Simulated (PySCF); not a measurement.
Spectra and structures to be paired. Theory: TDDFT wB97X-D/def2-SVPD, vertical, gas phase, core orbitals frozen in the response in PySCF. Geometries: PBE0-D3(BJ)/def2-SVP; one conformer of each isolated species. Triplets are in the Tamm–Dancoff approximation.

A. `O[C@H]1CC=C1F`
B. `[Cl][Al]([Cl])[Cl]`
C. `FCCC(F)(F)F`
D. `C=CN=C`
E. `C=C(C=O)CF`

Lowest singlet levels (six at most, fewer where fewer were computed) with oscillator strengths:

1. 181 nm (f 0.000); 175 nm (f 0.000); 170 nm (f 0.000 summed over 2 states); 165 nm (f 0.090 summed over 2 states); 161 nm (f 0.000 summed over 2 states); 156 nm (f 0.233 summed over 2 states); T1 6.61 eV
2. 276 nm (f 0.001); 208 nm (f 0.541); 170 nm (f 0.000); 164 nm (f 0.018); 161 nm (f 0.109); 156 nm (f 0.033); T1 3.40 eV
3. 178 nm (f 0.134); 176 nm (f 0.010); 166 nm (f 0.056); 159 nm (f 0.002); 158 nm (f 0.007); 150 nm (f 0.059); T1 4.46 eV
4. 128 nm (f 0.009); 123 nm (f 0.003); 121 nm (f 0.000); 118 nm (f 0.003); 114 nm (f 0.088); 112 nm (f 0.075); T1 9.42 eV
5. 317 nm (f 0.000); 203 nm (f 0.332); 174 nm (f 0.000); 164 nm (f 0.001); 160 nm (f 0.049); 156 nm (f 0.044); T1 3.41 eV

Task: Match each spectrum to its molecule.

Result: 1 = B, 2 = D, 3 = A, 4 = C, 5 = E.
- A: S1 at 6.98 eV, HOMO→LUMO (89%); Löwdin shares by element: HOMO carbon 72% or more, fluorine 12% (atoms not listed hold the other 16%); LUMO carbon 51% or more, oxygen 17% (atoms not listed hold the other 32%); HOMO -9.23 and LUMO 1.83 eV.
- B: S1 at 6.87 eV, HOMO→LUMO (94%); Löwdin shares by element: HOMO chlorine 100%; LUMO aluminium 58%, chlorine 42%; HOMO -11.36 and LUMO 0.04 eV; point group D3h, 6 of its 10 listed states under f = 0.0005.
- C: S1 at 9.71 eV, HOMO→LUMO (45%), HOMO→LUMO+1 (44%); Löwdin shares by element: HOMO fluorine 35% or more, carbon 26% or more, hydrogen 24% or more (atoms not listed hold the other 16%); LUMO carbon 50%, fluorine 8% or more (atoms not listed hold the other 43%); HOMO -12.03 and LUMO 2.31 eV; point group Cs, 1 of its 6 listed states under f = 0.0005.
- D: S1 at 4.49 eV, HOMO-1→LUMO (98%); Löwdin shares by element: HOMO carbon 76%, nitrogen 14%; LUMO carbon 63%, nitrogen 21% (atoms not listed hold the other 16%); HOMO -9.13 and LUMO 0.49 eV; point group Cs, 1 of its 6 listed states under f = 0.0005.
- E: S1 at 3.91 eV, HOMO→LUMO (94%); Löwdin shares by element: HOMO oxygen 60%, carbon 25% or more, hydrogen 9% or more; LUMO carbon 66% or more, oxygen 23%; HOMO -9.86 and LUMO -0.29 eV; point group Cs, 2 of its 6 listed states under f = 0.0005.
A and B have S1 within 0.12 eV of each other; their strongest listed levels stand at 6.98 eV (f 0.134) and 7.92 eV (f 0.233).

Run times: 5 timed runs behind this (TDDFT wB97X-D/def2-SVPD; inputs of 4 to 11 atoms) needed 6.1 to 81 s of wall time each (median 52 s), on one thread of Arm Neoverse V1 (where recorded). Some hosts were shared, so the times are rough.
